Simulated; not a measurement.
Reactions of C2H5BS, SMILES `BC(C)=S`.

Calculated with an electronic-structure code (gas phase, PBE0-D4/def2-TZVP geometries, no zero-point term in ΔE). CCSD(T)/CBS adds triple-zeta CCSD(T) − MP2 to the extrapolated MP2 energy (def2 sets, frozen cores). This one scheme is used for every species. Functionals use def2-TZVPP. def2 core potentials past Kr. For Ga, I outer-core shells are correlated without core-valence functions, which leaves a few kJ/mol of doubt a bond. Scalar relativity is left out up to krypton. One conformer a species, not always the lowest. Close contacts that the SMILES don't draw, and that count in the energies: S···B 2.13 Å in `BC(C)=S`; S···B 2.17 Å in `BC=S`; H···Al 1.92 Å in `B[S][Al]([F])[F]`; S···B 2.24 Å in `CBC(C)=S`.

```json
{"reaction": "`BC(C)=S` + CH₃NH₂ → `CNC(C)=S` + BH₃", "B2PLYP (kJ/mol)": "8", "PBE0-D4 (kJ/mol)": "15", "r2SCAN-D4 (kJ/mol)": "15", "CCSD/CBS(def2) (kJ/mol)": "6"}
{"reaction": "`BC(C)=S` + `CCO[SiH2]N` → `B[SiH2]OCC` + `CC(N)=S`", "B2PLYP (kJ/mol)": "113", "PBE0-D4 (kJ/mol)": "108", "r2SCAN-D4 (kJ/mol)": "115", "CCSD/CBS(def2) (kJ/mol)": "110"}
{"reaction": "`BC(C)=S` + `N[SiH](F)F` → `BN[SiH](F)F` + `CC=S`", "B2PLYP (kJ/mol)": "-95", "PBE0-D4 (kJ/mol)": "-79", "r2SCAN-D4 (kJ/mol)": "-77", "CCSD/CBS(def2) (kJ/mol)": "-101"}
{"reaction": "`BC(C)=S` + `OC([SiH3])S` → `CSC(O)[SiH3]` + `BC=S`", "B2PLYP (kJ/mol)": "37", "PBE0-D4 (kJ/mol)": "41", "r2SCAN-D4 (kJ/mol)": "40", "CCSD/CBS(def2) (kJ/mol)": "34"}
{"reaction": "`BC(C)=S` + `[F][Al]([F])[SH]` → `B[S][Al]([F])[F]` + `CC=S`", "B2PLYP (kJ/mol)": "-50", "PBE0-D4 (kJ/mol)": "-46", "r2SCAN-D4 (kJ/mol)": "-47", "CCSD/CBS(def2) (kJ/mol)": "-60"}
{"reaction": "`BC(C)=S` + `SBS` → `BSBS` + `CC=S`", "B2PLYP (kJ/mol)": "-38", "PBE0-D4 (kJ/mol)": "-25", "r2SCAN-D4 (kJ/mol)": "-22", "CCSD/CBS(def2) (kJ/mol)": "-45"}
{"reaction": "`BC(C)=S` + `OC1N[SiH2]1` → `CN1[SiH2]C1O` + `BC=S`", "B2PLYP (kJ/mol)": "54", "PBE0-D4 (kJ/mol)": "57", "r2SCAN-D4 (kJ/mol)": "59", "CCSD/CBS(def2) (kJ/mol)": "54"}
{"reaction": "`BC(C)=S` + HI → `BI` + `CC=S`", "B2PLYP (kJ/mol)": "-34", "PBE0-D4 (kJ/mol)": "-19", "r2SCAN-D4 (kJ/mol)": "-17", "CCSD/CBS(def2) (kJ/mol)": "-42"}
{"reaction": "`BC(C)=S` + `[OH][Ga]([Cl])[O][SiH3]` → `B[O][Ga]([Cl])[O][SiH3]` + `CC=S`", "B2PLYP (kJ/mol)": "-95", "PBE0-D4 (kJ/mol)": "-76", "r2SCAN-D4 (kJ/mol)": "-75", "CCSD/CBS(def2) (kJ/mol)": "-100"}
{"reaction": "`BC(C)=S` + `CN([SiH3])[SiH2]Cl` → `CBC(C)=S` + `[SiH3]N[SiH2]Cl`", "B2PLYP (kJ/mol)": "-82", "PBE0-D4 (kJ/mol)": "-78", "r2SCAN-D4 (kJ/mol)": "-81", "CCSD/CBS(def2) (kJ/mol)": "-82"}
```

(1) Give the CCSD(T)/CBS values in the same order. (Best estimate.)

Largest T1 diagnostic: 0.021, for `BC=S`.

Answers

(1) The program gave: 11, 116, -95, 33, -59, -40, 54, -37, -93, -81 kJ/mol.

Wall-clock times of runs on species here (2 to 14 atoms): PBE0-D4/def2-TZVPP single point (26 runs), 0.35 to 6.5 s each on 2 to 4 threads, plus one NVIDIA H100 GPU for one of the runs; r2SCAN-D4/def2-TZVPP single point (26 runs), 0.8 to 7.5 s each on 2 to 4 threads, plus one NVIDIA H100 GPU for one of the runs; PBE0-D4/def2-TZVP relaxation (26 runs), 2 s to 1.9 min each on 2 to 4 threads, plus one NVIDIA H100 GPU for 2 of the runs; CCSD(T)/def2-TZVPP single point (26 runs), 0.8 s to 6.5 min each on 2 to 4 threads, plus one NVIDIA H100 GPU for 3 of the runs; PBE0-D4/def2-TZVP vibrational analysis (20 runs), 3.5 s to 3.8 min each on 2 to 4 threads, plus one NVIDIA H100 GPU for one of the runs. They ran on various AMD EPYC, Arm Neoverse and Intel Xeon processors (where recorded). Some hosts and some GPUs were shared with other jobs. The program was a development build.
